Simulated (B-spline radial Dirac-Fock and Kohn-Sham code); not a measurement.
Kohn-Sham estimates against Dirac-Fock for the levels of Mt³⁵⁺

System: meitnerium as Mt³⁵⁺ in the configuration 1s2 2s2 2p6 3s2 3p6 3d10 4s2 4p6 4d10 4f14 5s2 5p6 5d6 (predicted ground configuration).

The density-functional columns are spherical, spin-unpolarised Dirac-Kohn-Sham results without Breit or QED terms: −ε is minus the orbital energy of the initial state and ΔSCF the difference of two total energies. The reference in the last column comes from relaxed Dirac-Fock hole states (ΔSCF) with Breit and QED corrections and a finite nucleus. All numbers are from an atomic code on a B-spline grid, in eV; a selection of levels is shown. For the 1s level of heavy atoms much of the gap between ΔSCF and the reference is the Breit and QED part, -1366.1 eV here; for other levels the error of the functional can be larger.

| level | LDA −ε | LDA ΔSCF | Dirac-Fock |
| --- | --- | --- | --- |
| K (1s) | 178771.8 | 179843.4 | 178447.7 |
| L1 (2s) | 36728.6 | 36955.2 | 36917.3 |
| L2 (2p1/2) | 35785.0 | 36087.5 | 35850.7 |
| L3 (2p3/2) | 26498.9 | 26705.4 | 26676.1 |
| M1 (3s) | 10567.6 | 10647.2 | 10721.8 |
| M2 (3p1/2) | 10107.6 | 10194.2 | 10224.8 |
| M3 (3p3/2) | 7872.4 | 7943.1 | 8000.3 |
| M4 (3d3/2) | 7146.6 | 7229.9 | 7246.8 |
| M5 (3d5/2) | 6750.8 | 6829.5 | 6856.8 |
| N1 (4s) | 3725.8 | 3767.2 | 3824.9 |
| N2 (4p1/2) | 3502.9 | 3544.9 | 3587.0 |
| N3 (4p3/2) | 2863.5 | 2900.6 | 2946.5 |
| N4 (4d3/2) | 2514.2 | 2552.2 | 2579.5 |
| N5 (4d5/2) | 2406.8 | 2443.6 | 2471.9 |
| N6 (4f5/2) | 1950.5 | 1990.1 | 1992.1 |
| N7 (4f7/2) | 1918.7 | 1957.7 | 1961.2 |
| O1 (5s) | 1671.5 | 1695.8 | 1708.3 |
| O2 (5p1/2) | 1570.1 | 1594.2 | 1596.2 |
| O3 (5p3/2) | 1364.9 | 1386.3 | 1392.7 |
| O4,5 (5d) | 1190.0 | 1210.6 | 1207.9 |

Values without a named source are computed, but for edge energies of neutral atoms, which are taken from tables.
